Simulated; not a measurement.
Someone proposes this structure and relaxes it. Disilicic acid (intended: SMILES O[Si](O)(O)O[Si](O)(O)O), positions of Si6 and O7 exchanged; pre-relaxed with GFN2-xTB. The geometry shown is the pre-relaxed one.

```xyz
15

O      0.0763     2.6009    -1.6388
Si     0.2753     1.1659    -0.9323
O      0.1300    -0.0219    -2.0141
O      1.7469     1.0774    -0.2482
O     -0.9319     1.1851     0.2000
Si    -0.6820    -1.3869     0.9147
O     -1.0152     0.2004     1.1854
O      0.7344    -1.7127     0.2061
O     -0.7094    -1.9374     2.4338
H     -0.7333     2.7681    -2.1115
H      0.3755    -0.9103    -1.7556
H      2.0975     1.8592     0.1711
H     -1.6148    -2.0355     0.0145
H      1.5491    -1.3103     0.5047
H     -1.2984    -1.5420     3.0701
```
Charge 0, spin multiplicity 1.

Problem. Describe the outcome of relaxing it with PBE0/def2-SVP, restricted.

Solution. After 35 energy evaluations the energy has fallen by 9.46 kcal/mol and it keeps the bonding that the shown geometry already has (SMILES O[SiH](O)OO[Si](O)(O)O, with an Si–H and an O–O bond), which is not the intended one. The end point (C1): minimum.

Final geometry:
```xyz
15

O     -0.0492     2.6774    -1.6763
Si     0.2142     1.2000    -1.0282
O      0.3874     0.1368    -2.2619
O      1.5213     1.0996    -0.0210
O     -1.1565     0.8627    -0.0724
Si    -0.7009    -1.3295     1.0539
O     -0.8006     0.3549     1.2268
O      0.5080    -1.6805    -0.0239
O     -0.2678    -1.8659     2.5462
H      0.0396     2.7323    -2.6324
H      0.4275    -0.7808    -1.9551
H      1.3399     1.4055     0.8760
H     -1.9485    -1.9022     0.5176
H      1.3408    -1.2212     0.1637
H     -0.8551    -1.6891     3.2869
```

Another start of this set ends 112.5 kcal/mol lower at this level (the intended structure, SMILES O[Si](O)(O)O[Si](O)(O)O; C1). Bonds are judged by distance (1.2 times the sum of covalent radii, 1.32 for bridging hydrogen, 1.5 where pieces are held stiffly; atoms across a flat four-ring of two O, N, S or halogen bridges, and doubly bridged s-block atoms, are not joined).

The first relaxation and Hessian took around 26 core-minutes (rough).
